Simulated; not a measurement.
The numbers below are computed, except where a source is named.
Pu II, configuration [Rn] 5f6 7s1. Level of theory: scalar-relativistic Kohn-Sham, exchange-only LDA, spin-polarised, spherical densities, point nucleus; open shells are filled with parallel spins first (spin-orbit coupling, left out, can overturn this in heavy ions) (a radial shooting solver on a logarithmic mesh with Libxc functionals).

Normalised radial functions P(r) = r R(r), r in bohr:

| r | 7s down |
|---|---|
| 0.0005334 | 0.0159 |
| 0.0007345 | 0.0196 |
| 0.001012 | 0.0240 |
| 0.001393 | 0.0288 |
| 0.001918 | 0.0341 |
| 0.002642 | 0.0391 |
| 0.003638 | 0.0431 |
| 0.00501 | 0.0445 |
| 0.006845 | 0.0413 |
| 0.009426 | 0.0308 |
| 0.01298 | 0.0108 |
| 0.01788 | -0.0181 |
| 0.02462 | -0.0491 |
| 0.0339 | -0.0663 |
| 0.04669 | -0.0486 |
| 0.0643 | 0.0119 |
| 0.08854 | 0.0804 |
| 0.1219 | 0.0790 |
| 0.1679 | -0.0285 |
| 0.2312 | -0.1273 |
| 0.3185 | -0.0452 |
| 0.4386 | 0.1470 |
| 0.6039 | 0.1401 |
| 0.8317 | -0.1263 |
| 1.136 | -0.2896 |
| 1.565 | -0.0949 |
| 2.155 | 0.3065 |
| 2.968 | 0.5702 |
| 4.087 | 0.5317 |
| 5.628 | 0.3116 |
| 7.75 | 0.1141 |
| 10.67 | 0.0233 |

7s down (empty): eigenvalue -6.753 eV, 6 radial nodes at r = 0.0148, 0.0611, 0.157, 0.343, 0.727, 1.70 bohr, <r> = 3.87 bohr, 90 % of the charge inside 5.67 bohr.

The calculation behind this needed 0.34 s (wall time) on one thread (processor not recorded).
